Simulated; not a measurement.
`C=C[SiH2]N[SiH3]` + HI → `C=C[SiH2]I` + `N[SiH3]` at 700 K and 1 bar (ligand exchange at the Si–N bond).

Calculated with an electronic-structure code (gas phase, PBE0-D4/def2-TZVP geometries, no zero-point term in ΔE). CCSD(T)/CBS is the MP2 limit (def2-TZVPP, def2-QZVPP) plus CCSD(T) − MP2 in def2-TZVPP, frozen cores. This one scheme is used for every species. def2 core potentials past Kr. For I outer-core shells are correlated without core-valence functions, which leaves a few kJ/mol of doubt a bond. One conformer a species, not always the lowest.

```csv
species,CCSD(T)/CBS energy (Eh),H − E (kJ/mol),S (J/(mol·K))
`C=C[SiH2]N[SiH3]`,-714.40667,364.3,539.7
HI,-298.03592,34.6,231.7
`C=C[SiH2]I`,-665.64962,225.0,439.2
`N[SiH3]`,-346.80422,180.7,336.3
```

H − E and S are ideal-gas, rigid-rotor, harmonic terms from PBE0-D4/def2-TZVP, for one conformer and one mirror image of each species. 1 Eh = 2625.50 kJ/mol, R = 8.31446 J/(mol·K).

By hand: ΔE, ΔH, ΔS and ΔG.

ΔE = (-665.64962) + (-346.80422) − (-714.40667) − (-298.03592) = -0.01125 Eh = -29.5 kJ/mol. Δ(H − E) = 225.0 + 180.7 − 364.3 − 34.6 = 6.8, so ΔH = -22.7 kJ/mol. ΔS = 439.2 + 336.3 − 539.7 − 231.7 = 4.1 J/(mol·K). ΔG = -22.7 − 700 × (4.1)/1000 = -25.6 kJ/mol.

By hand: the equilibrium constant, and the temperature at which ΔG would vanish if ΔH and ΔS stayed fixed.

log₁₀ K = −ΔG/(RT ln 10) = 1.9. ΔH and −TΔS have one sign here, so there is no such temperature. One of them is within its doubt of zero, so this could turn.

The number of gas molecules stays the same, so ΔS is small and ΔH decides. A doubt of 5 kJ/mol in ΔE shifts log₁₀ K by 0.4 here. Other conformers and mirror images would add mixing entropy, several J/(mol·K) or more a flexible species. Modes under 60 cm⁻¹, often nearly free rotors, make the harmonic entropy too high. These are equilibria of isolated gas molecules and say nothing of rates. Largest T1 diagnostic: 0.011 (customary marks: 0.02 for closed shells, 0.045 for open ones).

Wall-clock times of runs on species here (2 to 14 atoms): PBE0-D4/def2-TZVPP single point (4 runs), 0.35 to 3.3 s each on 2 to 4 threads; MP2/def2-QZVPP single point (2 runs), 17 to 27 s each on 4 threads; CCSD(T)/def2-QZVPP single point (2 runs), 2.6 to 49 s each on 2 to 4 threads; CCSD(T)/def2-TZVPP single point (4 runs), 0.8 s to 11 min each on 2 to 4 threads. They ran on Arm Neoverse V1 or Arm Neoverse V2 (where recorded). Some hosts were shared, so the times are rough. The program was a development build.
